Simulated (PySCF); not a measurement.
Isomers of CH11GeNSi2.

All values: CAM-B3LYP/def2-SVPD (PySCF) at PBE0-D3(BJ)/def2-SVP geometries, gas phase, one conformer each. Core orbitals are frozen in the response; Δα² is half the sum of the squared differences of the principal polarisabilities. The calculation is non-relativistic, for germanium too.

Question: Rank by vertical ionisation energy (ΔSCF), highest first.
A. `[CH3:1][NH:2][GeH2:3][SiH2:4][SiH3:5]` with C1–N2–Ge3–Si4 67°, N2–Ge3–Si4–Si5 34°
B. `[CH3:1][GeH2:2][N:3]([SiH3:4])[SiH3:5]` with C1–Ge2–N3–Si4 35°
C. `[CH3:1][NH:2][Si@@H:3]([SiH3:4])[GeH3:5]` with C1–N2–Si3–Si4 68°

Answer: B (9.10 eV), A (8.63 eV), C (8.45 eV).

Question: Rank by mean static polarisability, highest first.
A. `[CH3:1][GeH2:2][N:3]([SiH3:4])[SiH3:5]` with C1–Ge2–N3–Si4 35°
B. `[CH3:1][NH:2][Si@@H:3]([SiH3:4])[GeH3:5]` with C1–N2–Si3–Si4 68°
C. `[CH3:1][NH:2][GeH2:3][SiH2:4][SiH3:5]` with C1–N2–Ge3–Si4 67°, N2–Ge3–Si4–Si5 34°

Answer: B (17.21 Å³), C (16.92 Å³), A (15.29 Å³).

Question: Rank by polarisability anisotropy Δα, highest first.
A. `[CH3:1][NH:2][Si@@H:3]([SiH3:4])[GeH3:5]` with C1–N2–Si3–Si4 68°
B. `[SiH3:1][CH2:2][GeH2:3][NH:4][SiH3:5]` with Si1–C2–Ge3–N4 -34°, C2–Ge3–N4–Si5 -66°
C. `[CH3:1][NH:2][GeH2:3][SiH2:4][SiH3:5]` with C1–N2–Ge3–Si4 67°, N2–Ge3–Si4–Si5 34°

Answer: A (4.64 Å³), C (3.79 Å³), B (2.95 Å³).

All values together:

```
                      SMILES  μ (D)  HOMO (eV)  LUMO (eV)  α (Å³)  Δα (Å³)  ΔSCF removal energy (eV)
[CH3][GeH2][N]([SiH3])[SiH3]   1.30      -8.59       0.87   15.29     3.09                      9.10
 [SiH3][CH2][GeH2][NH][SiH3]   1.05      -8.57       0.79   15.50     2.95                      9.17
     C[NH][GeH2][SiH2][SiH3]   1.00      -8.00       0.65   16.92     3.79                      8.63
     CN[Si@@H]([SiH3])[GeH3]   1.28      -7.87       0.71   17.21     4.64                      8.45
```

Conformers: `[CH3:1][GeH2:2][N:3]([SiH3:4])[SiH3:5]` with C1–Ge2–N3–Si4 35°; `[SiH3:1][CH2:2][GeH2:3][NH:4][SiH3:5]` with Si1–C2–Ge3–N4 -34°, C2–Ge3–N4–Si5 -66°; `[CH3:1][NH:2][GeH2:3][SiH2:4][SiH3:5]` with C1–N2–Ge3–Si4 67°, N2–Ge3–Si4–Si5 34°; `[CH3:1][NH:2][Si@@H:3]([SiH3:4])[GeH3:5]` with C1–N2–Si3–Si4 68°.

Time and hardware: 4 timed runs behind this (TDDFT CAM-B3LYP/def2-SVPD; inputs of 16 atoms) took 87 s to 3.3 min of wall time each, on one thread (processor not recorded).
